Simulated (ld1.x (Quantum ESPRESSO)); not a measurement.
Pseudopotential generation for Lu: TM, PBEsol, scalar-relativistic.

ld1.x (Quantum ESPRESSO) 7.5 was run on this input:

```
&input
   title='Lu', zed=71., rel=1, dft='PBESOL', iswitch=3,
   config='[Xe] 4f14 5d1 6s1.75 6p0.25',
   nld=4, rlderiv=2.25, eminld=-7.0, emaxld=5.0, deld=0.02
 /
 &inputp
   pseudotype=2, tm=.true., lloc=-1, rcloc=1.55,
   nlcc=.true., new_core_ps=.true.,
   file_pseudopw='Lu.UPF', file_wfcaegen='ae.wfc', file_wfcncgen='nc.wfc', file_beta='beta', file_chi='chi'
 /
4
5S  1  0   2.00   0.00  1.40  1.40  0.0
5P  2  1   6.00   0.00  2.05  2.05  0.0
5D  3  2   1.00   0.00  2.05  2.05  0.0
4F  4  3  14.00   0.00  1.15  1.15  0.0
 &test
   configts(1)='4f14 5s2 5p6 5d1 6s1.75 6p0.25'
 /
```

Command:

```bash
ld1.x < Lu.in > Lu.out
```

Output (shortened: banner, matrices, multipoles, cross overlaps and the repeated all-electron block are left out):

```
Program LD1 v.7.5
     --------------------------- All-electron run ----------------------------

     Lu
     scalar relativistic calculation

     atomic number is 71.00
     dft =PBESOL   lsd =0 sic =0 latt =0  beta=0.20 tr2=1.0E-14
     Exchange-correlation= PBESOL
                           (   1   4  10   8   0   0   0)
     mesh =1271 r(mesh) = 100.71756 a.u. xmin = -7.00 dx = 0.01250
     1 Ry =  13.60569312 eV, c = 137.03599908

     n l     nl                  e(Ry)          e(Ha)          e(eV)
     1 0     1S 1( 2.00)     -4646.7839     -2323.3920    -63222.7164
     2 0     2S 1( 2.00)      -791.0361      -395.5181    -10762.5949
     2 1     2P 1( 6.00)      -695.9447      -347.9723     -9468.8095
     3 0     3S 1( 2.00)      -179.2708       -89.6354     -2439.1033
     3 1     3P 1( 6.00)      -150.7412       -75.3706     -2050.9389
     4 0     4S 1( 2.00)       -35.6877       -17.8439      -485.5565
     4 1     4P 1( 6.00)       -26.3264       -13.1632      -358.1891
     3 2     3D 1(10.00)      -116.4910       -58.2455     -1584.9402
     5 0     5S 1( 2.00)        -4.5177        -2.2589       -61.4670
     5 1     5P 1( 6.00)        -2.3562        -1.1781       -32.0580
     4 2     4D 1(10.00)       -14.1221        -7.0610      -192.1403
     4 3     4F 1(14.00)        -0.7371        -0.3686       -10.0293
     5 2     5D 1( 1.00)        -0.1510        -0.0755        -2.0544
     6 0     6S 1( 1.75)        -0.3603        -0.1801        -4.9021
     6 1     6P 1( 0.25)        -0.1102        -0.0551        -1.4988

     final scf error:  7.2E-15 reached in  37 iterations

     Etot =  -29117.707674 Ry,  -14558.853837 Ha, -396166.595063 eV

     Ekin =   31818.542568 Ry,   15909.271284 Ha,  432913.325803 eV
     Encl =  -71765.929248 Ry,  -35882.964624 Ha, -976425.210036 eV
     Eh   =   11421.003912 Ry,    5710.501956 Ha,  155390.674385 eV
     Exc  =    -591.324906 Ry,    -295.662453 Ha,   -8045.385214 eV

     normalization and overlap integrals

     s(1S/1S) =  1.000000  <r> =   0.0193  <r2> =    0.0005  r(max) =   0.0121
     s(2S/2S) =  1.000000  <r> =   0.0818  <r2> =    0.0079  r(max) =   0.0689
     s(2P/2P) =  1.000000  <r> =   0.0729  <r2> =    0.0065  r(max) =   0.0564
     s(3S/3S) =  1.000000  <r> =   0.2127  <r2> =    0.0517  r(max) =   0.1969
     s(3P/3P) =  1.000000  <r> =   0.2124  <r2> =    0.0523  r(max) =   0.1920
     s(4S/4S) =  1.000000  <r> =   0.4780  <r2> =    0.2581  r(max) =   0.4437
     s(4P/4P) =  1.000000  <r> =   0.5080  <r2> =    0.2937  r(max) =   0.4664
     s(3D/3D) =  1.000000  <r> =   0.1925  <r2> =    0.0435  r(max) =   0.1572
     s(5S/5S) =  1.000000  <r> =   1.1709  <r2> =    1.5448  r(max) =   1.0380
     s(5P/5P) =  1.000000  <r> =   1.3942  <r2> =    2.2165  r(max) =   1.1910
     s(4D/4D) =  1.000000  <r> =   0.5477  <r2> =    0.3483  r(max) =   0.4782
     s(4F/4F) =  1.000000  <r> =   0.7245  <r2> =    0.7006  r(max) =   0.4664
     s(5D/5D) =  1.000000  <r> =   2.8551  <r2> =   10.4026  r(max) =   1.8447
     s(6S/6S) =  1.000000  <r> =   3.6122  <r2> =   14.8747  r(max) =   3.0414
     s(6P/6P) =  1.000000  <r> =   5.2710  <r2> =   32.3293  r(max) =   4.2623

     ------------------------ End of All-electron run ------------------------

     --------------------- Generating NC pseudopotential ---------------------

      Generating local potential from pseudized AE potential:
      Matching radius rcloc =   1.5500

      Local pseudo, rcloc= 1.549 Estimated cut-off energy=    10.40 Ry

      Computing core charge for nlcc:

       r > 0.57 : true rho core
      Core charge pseudized with two Bessel functions
      Integrated core pseudo-charge :  27.80

      Wfc   5S  rcut= 1.401  Using Troullier-Martins method

      Wfc   5P  rcut= 2.039  Using Troullier-Martins method

      Wfc   5D  rcut= 2.039  Using Troullier-Martins method

      Wfc   4F  rcut= 1.147  Using Troullier-Martins method

     ------------------- End of pseudopotential generation -------------------

     Computing logarithmic derivative in   2.23914
     Computing logarithmic derivative in   2.23914
     Computing the partial wave expansion
     R is outside the sphere for l=    0 j= 0.00
     R is outside the sphere for l=    1 j= 0.00
     R is outside the sphere for l=    2 j= 0.00
     R is outside the sphere for l=    3 j= 0.00

     ---------------------- Testing the pseudopotential ----------------------

     Lu
     scalar relativistic calculation

     atomic number is 71.00   valence charge is 25.00
     dft =PBESOL   lsd =0 sic =0 latt =0  beta=0.20 tr2=1.0E-14
     mesh =1271 r(mesh) = 100.71756 xmin = -7.00 dx = 0.01250

     n l     nl             e AE (Ry)        e PS (Ry)    De AE-PS (Ry)
     4 3     4F   1(14.00)       -0.73714       -0.73714       -0.00000
     1 0     5S   1( 2.00)       -4.51774       -4.51777        0.00003
     2 1     5P   1( 6.00)       -2.35622       -2.35623        0.00000
     3 2     5D   1( 1.00)       -0.15099       -0.15099       -0.00000
     2 0     6S   1( 1.75)       -0.36030       -0.36461        0.00431
     3 1     6P   1( 0.25)       -0.11016       -0.11224        0.00208

     eps = 5.2E-15  iter = 16

     Etot =  -29117.707674 Ry,  -14558.853837 Ha, -396166.595063 eV
     Etotps =  -646.650487 Ry,    -323.325243 Ha,   -8798.128078 eV

     Ekin =     593.191460 Ry,     296.595730 Ha,    8070.780962 eV
     Encl =   -1204.880603 Ry,    -602.440301 Ha,  -16393.235732 eV
     Ehrt =     511.362290 Ry,     255.681145 Ha,    6957.438396 eV
     Ecxc =    -177.185365 Ry,     -88.592683 Ha,   -2410.729705 eV
     (Ecc =    -109.127519 Ry,     -54.563760 Ha,   -1484.755537 eV)
     Epseu=    -369.138268 Ry,    -184.569134 Ha,   -5022.381998 eV

     ---------------------- End of pseudopotential test ----------------------
```

ld1.x takes every shell without a wave as core, so the model core holds the 6p, 6s electrons as well and exchange and correlation see them twice. This cancels in the reference configuration, but the file is broken for other ones, and its errors say nothing about a proper core correction.

Generation and configuration tests took about 3.9 s on one core of a shared server CPU.
